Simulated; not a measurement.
Task: Es66+, 33 electrons, occupied as [Ar] 3d10 4s2 4p3 (the NIST ground configuration). Calculated with a radial shooting solver on a logarithmic mesh with Libxc functionals: Dirac Kohn-Sham, PBE, spin-unpolarised, spherical densities, finite nucleus; open shells fill j = l - 1/2 first; Fermi nuclear charge, rms radius 5.85 fm (estimated from 0.836 A^(1/3) + 0.57 fm). Some entries of the table are withheld. Estimate them.

| orbital | occ. | eigenvalue (eV) | <r^2> (bohr^2) |
|---|---|---|---|
| 1s1/2 | 2 | -142824.7 | 0.0002116 |
| 2s1/2 | 2 | -30820.89 | 0.003065 |
| 2p1/2 | 2 | (1) | 0.002069 |
| 2p3/2 | 4 | (2) | 0.003215 |
| 3s1/2 | 2 | -10866.36 | 0.01932 |
| 3p1/2 | 2 | -10493.54 | (3) |
| 3p3/2 | 4 | -9134.151 | (4) |
| 3d3/2 | 4 | -8568.884 | 0.01666 |
| 3d5/2 | 6 | -8300.941 | 0.01807 |
| 4s1/2 | 2 | -5312.107 | 0.07479 |
| 4p1/2 | 2 | -5145.274 | 0.07209 |
| 4p3/2 | 1 | -4670.280 | 0.08780 |

Result: 
(1) 2p1/2 eigenvalue (eV): -29991.31
(2) 2p3/2 eigenvalue (eV): -24423.25
(3) 3p1/2 <r^2> (bohr^2): 0.01713
(4) 3p3/2 <r^2> (bohr^2): 0.02261

The run behind this needed 0.09 s of wall time on one thread (processor not recorded).
